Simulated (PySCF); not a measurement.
Ranking problems on computed properties.

Species are written as SMILES; each is one conformer at its optimised geometry, gas phase, non-relativistic unless stated; the electronic structure was computed with PySCF and density fitting.

The conformers computed, where there is a choice (atom-mapped SMILES and torsion angles):
- `[CH2:1][C:2]#[C:3][Si@@H:4]([CH2:5][F:6])[CH2:7][SiH3:8]`: C3–Si4–C5–F6 72°, C3–Si4–C7–Si8 -179°
- `[CH3:1][C:2]#[C:3][Si@@H:4]([CH2:5][F:6])[CH2:7][SiH2:8]`: C3–Si4–C5–F6 -173°, C3–Si4–C7–Si8 169°
- `[CH2-:1][CH:2][O:3][SiH2:4][CH2:5][CH2:6][CH3:7]`: C1–C2–O3–Si4 152°, C2–O3–Si4–C5 165°, O3–Si4–C5–C6 -107°, Si4–C5–C6–C7 -179°
- `[O:1]=[CH:2][NH:3][C:4]1[CH2:5][CH2:6]1`: O1–C2–N3–C4 -6°, C2–N3–C4–C5 44°
- `[CH3:1][C:2]([OH:3])[CH2:4][C:5]#[N:6]`: C1–C2–C4–C5 -66°, H–O3–C2–C1 -5°
- `[CH2:1]/[C:2]([CH:3]=[O:4])=[N:5]\[CH3:6]`: C1–C2–C3–O4 -11°
- `[CH3:1][C:2]#[C:3][Si@H:4]([CH:5][F:6])[CH2:7][SiH3:8]`: C3–Si4–C5–F6 -179°, C3–Si4–C7–Si8 -66°
- `[CH2+:1][CH:2][O:3][SiH2:4][CH2:5][CH2:6][CH3:7]`: C1–C2–O3–Si4 -5°, C2–O3–Si4–C5 -102°, O3–Si4–C5–C6 -174°, Si4–C5–C6–C7 180°
- `[CH3:1][C:2]#[C:3][Si@@H:4]([CH:5][SiH3:6])[CH2:7][F:8]`: C3–Si4–C5–Si6 176°, C3–Si4–C7–F8 180°

The conformers of `O=C1CC[CH]N1` [doublet state] aren't listed.

(1) Rank by smallest rotational constant, lowest first (GFN2-xTB).
A. `[CH2]C#C[Si@@H](CF)C[SiH3]` [radical]
B. `[Si@@H](C#CC)(C[SiH2])CF` [radical]
C. `CC1=CON[CH]1` [radical]
D. `C(C)C[SiH2]O[CH][CH2-]` [radical]
E. `C[C](O)CC#N` [radical]
F. `O=CN[C]1CC1` [radical]

(2) Give the two extremes of that set in cm⁻¹.

(3) Rank by isotropic g value, lowest first (unrestricted B3LYP/pcH-1, mean-field spin–orbit at GFN2-xTB geometries).
A. `O=C1CC[CH]N1` [radical]
B. `[CH2]/C(C=O)=N\C` [radical]
C. `[CH2-][CH]O[SiH2]CCC` [radical]
D. `CC#C[Si@@H]([CH][SiH3])CF` [radical]
E. `[CH2+][CH]O[SiH2]CCC` [radical]
F. `CC#C[Si@H]([CH]F)C[SiH3]` [radical]

Answers

(1) B (0.509 GHz), A (0.560 GHz), D (0.709 GHz), F (2.092 GHz), E (2.266 GHz), C (2.429 GHz).

(2) `CC#C[Si@@H](CF)C[SiH2]` [doublet state]: 0.0170 cm⁻¹; `CC1=CON[CH]1` [doublet state]: 0.0810 cm⁻¹.

(3) C (2.00258), D (2.00268), A (2.00305), B (2.00340), F (2.00410), E (2.00434).

Cost: 11 timed runs behind this (inputs of 12 to 19 atoms) needed 26 s to 3 min of wall time each (median 1.7 min), on one thread of various Arm Neoverse processors. The hosts were shared with other jobs.
